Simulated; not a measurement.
The numbers below are computed, except where a source is named.
Species: Fr3+. Configuration: [Hg] 6p4.

Code: a radial shooting solver on a logarithmic mesh with Libxc functionals. Model: scalar-relativistic Kohn-Sham, PBE, spin-polarised, spherical densities, finite nucleus; open shells are filled with parallel spins first (spin-orbit coupling, left out, can overturn this in heavy ions); Fermi nuclear charge, rms radius 5.6951 fm.

Energy parts (eV):
total: -659775.58
kinetic: 758932.26
electron-nucleus: -1654368.19
Hartree: 247276.78
exchange-correlation: -11616.44

Orbitals (lengths in bohr, moments of r in powers of bohr; <r^-3> diverges for s and p1/2; r(90%) holds 90 % of the orbital's charge):
orbital  occ.  eigenvalue (eV)      <r^2>  r(90%)  <r^-3>
1s up       1        -101337.2  0.0003057  0.0273       -
1s down     1        -101337.1  0.0003057  0.0273       -
2s up       1        -18563.68   0.004600  0.0970       -
2s down     1        -18563.65   0.004600  0.0970       -
2p up       3        -15704.31   0.004005  0.0934   37590
2p down     3        -15704.27   0.004005  0.0934   37590
3s up       1        -4600.583    0.02949   0.236       -
3s down     1        -4600.546    0.02949   0.236       -
3p up       3        -3794.245    0.03102   0.245    8921
3p down     3        -3794.204    0.03102   0.245    8921
3d up       5        -3032.103    0.02575   0.230    1039
3d down     5        -3032.064    0.02575   0.230    1039
4s up       1        -1134.330     0.1384   0.501       -
4s down     1        -1134.268     0.1384   0.501       -
4p up       3        -870.2636     0.1597   0.542    2270
4p down     3        -870.1988     0.1597   0.542    2270
4d up       5        -583.5560     0.1764   0.580   237.7
4d down     5        -583.4836     0.1764   0.580   237.7
4f up       7        -272.3433     0.1863   0.621   51.10
4f down     7        -272.2641     0.1862   0.621   51.11
5s up       1        -249.5433     0.6286    1.06       -
5s down     1        -249.3725     0.6285    1.06       -
5p up       3        -171.5141     0.8060    1.21   485.3
5p down     3        -171.3467     0.8049    1.21   485.4
5d up       5         -85.4791      1.213    1.52   38.44
5d down     5         -85.1606      1.202    1.51   38.70
6s up       1         -55.2473      3.264    2.43       -
6s down     1         -53.7863      3.237    2.42       -
6p up       3         -37.5542      4.783    2.96   74.15
6p down     1         -35.9006      4.834    2.98   74.43

The highest occupied level is 6p down at -35.901 eV. The spin density at the nucleus is -17.46 e/bohr^3 (1s -1.64, 2s 0.54, 3s 0.58, 4s 0.32, 5s 1.29, 6s -18.55).

The calculation behind this took 0.31 s on one thread (processor not recorded).
